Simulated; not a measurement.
One change: `FC1[SiH2][Se]1` becomes `C1[SiH2][Se]1`.

PBE0-D4/def2-TZVP geometries, multiplicity 1.

Scalar relativity is left out up to krypton.

```
                                      property  `FC1[SiH2][Se]1`
size of the dipole moment (PBE/def2-TZVPP) / D              1.74
            LUMO energy (PBE0/def2-TZVPP) / eV             -0.85
          HOMO–LUMO gap (PBE0/def2-TZVPP) / eV              6.24
             HOMO energy (PBE/def2-TZVPP) / eV             -5.97
       HOMO–LUMO gap (ωB97M-V/def2-TZVPP) / eV             10.15
         HOMO–LUMO gap (B3LYP/def2-TZVPP) / eV              5.79
```

(1) Give the same properties after the change, and the shifts. (Best estimate.)

## Answers

(1) Computed: 
| property | `C1[SiH2][Se]1` | shift |
| --- | --- | --- |
| size of the dipole moment (PBE/def2-TZVPP) / D | 1.56 | -0.18 |
| LUMO energy (PBE0/def2-TZVPP) / eV | -0.55 | 0.30 |
| HOMO–LUMO gap (PBE0/def2-TZVPP) / eV | 6.08 | -0.16 |
| HOMO energy (PBE/def2-TZVPP) / eV | -5.52 | 0.45 |
| HOMO–LUMO gap (ωB97M-V/def2-TZVPP) / eV | 9.97 | -0.18 |
| HOMO–LUMO gap (B3LYP/def2-TZVPP) / eV | 5.63 | -0.16 |

With PBE0 the HOMO rises by 0.47 eV and the LUMO rises by 0.30 eV, so the gap narrows by about 0.17 eV. PBE moves the HOMO by 0.45 eV and ωB97M-V by 0.45 eV. Dipoles are sizes alone; their direction can turn.

B3LYP here is the variant with VWN-RPA as its local correlation; programs differ in this.

Spin–orbit coupling is left out; it splits and shifts lone-pair levels of the heavy atoms by tenths of an eV.

Positive LUMOs are unbound, so they and the gaps depend on the basis.

Wall-clock times of runs on species here (7 atoms): PBE0-D4/def2-TZVPP single point (2 runs), 3.2 s each; B97M-V/def2-TZVPP single point (2 runs), 8.5 to 9.5 s each; wB97M-V/def2-TZVPP single point (2 runs), 11 s each; PBE0-D4/def2-TZVP relaxation (2 runs), 19 to 25 s each; PBE0-D4/def2-TZVP vibrational analysis (2 runs), 93 s to 1.7 min each. They ran on 2 threads of AMD EPYC 7B13 or Arm Neoverse V1. The hosts were shared with other jobs. The program was a development build.
